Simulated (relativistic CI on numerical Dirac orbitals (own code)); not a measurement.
What each ingredient does to the levels of Md43+

Base calculation: Dirac-Coulomb-Breit CI, KLI orbitals optimised for each configuration, model QED (radiative potential, 1s self-energy scaled to tabulated hydrogen-like ionisation energies), unscaled Slater integrals.

CI space (outside the closed core [Ar] 3d10): 4s²4p⁶4d¹⁰4f¹², 4s²4p⁶4d⁹4f¹³, 4s²4p⁶4d¹⁰4f¹¹5s, 4s²4p⁶4d⁸4f¹⁴, 4s²4p⁶4d¹⁰4f¹⁰5s², 4s²4p⁶4d¹⁰4f¹¹5p, 4s²4p⁵4d¹⁰4f¹³, 4s²4p⁶4d¹⁰4f¹⁰5s5p, 4s²4p⁶4d¹⁰4f¹¹5d, 4s²4p⁶4d⁹4f¹²5s, 4s²4p⁶4d¹⁰4f¹⁰5p², 4s²4p⁶4d¹⁰4f¹⁰5s5d, 4s²4p⁶4d⁹4f¹¹5s², 4s²4p⁴4d¹⁰4f¹⁴, 4s4p⁶4d¹⁰4f¹³, 4s²4p⁶4d⁸4f¹³5s, 4s²4p⁶4d¹⁰4f¹¹5f, 4s²4p⁶4d⁹4f¹²5p, 4s²4p⁵4d⁹4f¹⁴, 4s²4p⁶4d¹⁰4f¹¹6s, 4s²4p⁶4d¹⁰4f¹¹5g, 4s²4p⁶4d¹⁰4f¹¹6p, 4s²4p⁶4d⁸4f¹³5d, 4s²4p⁶4d¹⁰4f¹¹6d, 4s²4p⁵4d¹⁰4f¹²5s, 4p⁶4d¹⁰4f¹⁴, 4s4p⁶4d⁹4f¹⁴, 4s²4p⁶4d¹⁰4f¹¹7s, 4s²4p⁴4d¹⁰4f¹³5s, 4s4p⁶4d¹⁰4f¹²5s, 4s4p⁵4d¹⁰4f¹⁴, 4s4p⁵4d¹⁰4f¹³5s, 4p⁶4d¹⁰4f¹³5s, 4s4p⁶4d¹⁰4f¹²6s. Levels of other configurations are missing.

The lowest level and the first level of each name with at least 55 % of one term (blank where a level has no safe partner in the second run):

| Level | Base (cm⁻¹) | Shift (cm⁻¹) |
| --- | --- | --- |
| 4s²4p⁶4d¹⁰4f¹² ³H6 | 0 | 0 |
| 4s²4p⁶4d¹⁰4f¹² ³F4 | 14263 |  |
| 4s²4p⁶4d¹⁰4f¹² ³P0 | 156727 | -55400 |
| 4s²4p⁶4d¹⁰4f¹² ³H5 | 161819 | -161819 |
| 4s²4p⁶4d¹⁰4f¹² ³F3 | 184671 | -163598 |
| 4s²4p⁶4d¹⁰4f¹² ³P2 | 233487 |  |
| 4s²4p⁶4d¹⁰4f¹² ¹I6 | 247438 | -149429 |
| 4s²4p⁶4d¹⁰4f¹² ³P1 | 266959 | -165631 |
| 4s²4p⁶4d¹⁰4f¹² ³H4 | 339038 |  |
| 4s²4p⁶4d¹⁰4f¹² ¹S0 | 503435 | -274635 |
| 4s²4p⁶4d¹⁰4f¹¹5s ⁵I°8 | 2496188 | +1957703 |
| 4s²4p⁶4d¹⁰4f¹¹5s ³I°7 | 2516008 |  |
| 4s²4p⁶4d¹⁰4f¹¹5s ³D°3 | 2617977 |  |
| 4s²4p⁶4d¹⁰4f¹¹5s ⁵I°7 | 2659883 |  |

At this charge energies of transitions that change n are usually good to better than 1 %, and those within a shell (Δn = 0) to a few per cent.

Task: One thing was changed in a second run, which moved the levels as shown. Which?
A. only the first 3 configurations
B. QED terms removed
C. P86 correlation estimate
D. non-relativistic limit
E. Breit term removed
F. configuration mixing switched off

Result: D. Non-relativistic limit. Without relativity the fine structure collapses and s electrons lose their extra binding.

LS names give the leading component of a level, which can be under half, so a name can repeat, a term be missing and a line seem to break the LS rules.

Of two timed runs behind this, the shorter took 15 s of wall time and the longer 21 s, on one thread (processor not recorded).
